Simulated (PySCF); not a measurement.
CH3F, charge +1, doublet, geometry from GFN2-xTB (a state made from the parent by changing its charge; the spin is typed, not shown lowest); MP2/cc-pVDZ run with PySCF.

Starting point, a job that works:

Input for PySCF:
```python
from pyscf import gto, scf, mp

mol = gto.M(
    atom='''
C 
F  1 1.308444
H  1 1.101139 2 111.821425
H  1 1.136672 3 115.918671 2 -126.248315
H  1 1.136672 3 115.918671 4 -107.503371
''',
    basis='cc-pvdz',
    charge=1,
    spin=1,
    verbose=5,
)

mf = scf.UHF(mol)
mf.kernel()

pt = mp.MP2(mf)
pt.kernel()
print('E(MP2) = %.10f' % pt.e_tot)
mf.analyze()
```

It converges to -138.92815 Eh.

Edit:
```diff
 mf = scf.UHF(mol)
-mf.kernel()
```

Problem. What does the program do after this edit?

Solution. The SCF wasn't run ahead of the correlated step. The program accepts it and gives the same energy as the correct input, -138.92815 Eh, so here the slip does no harm.

Edit:
```diff
 mf = scf.UHF(mol)
-mf.kernel()
+mf.kernel
+print('E =', mf.e_tot)
 print('E(MP2) = %.10f' % pt.e_tot)
-mf.analyze()
```

Problem. What happens when this is run?

Solution. mf.kernel was named but not called. The script prints E = 0, as no SCF has run by then; the correlated step runs the SCF itself and ends at -138.92815 Eh, so the printed SCF energy alone is wrong.

Edit:
```diff
     spin=1,
+    max_memory=4,
 )
```

Problem. What happens when this is run?

Solution. max_memory was typed in GB, but PySCF reads MB. The program accepts it and gives the same energy as the correct input, -138.92815 Eh, so here the slip does no harm.
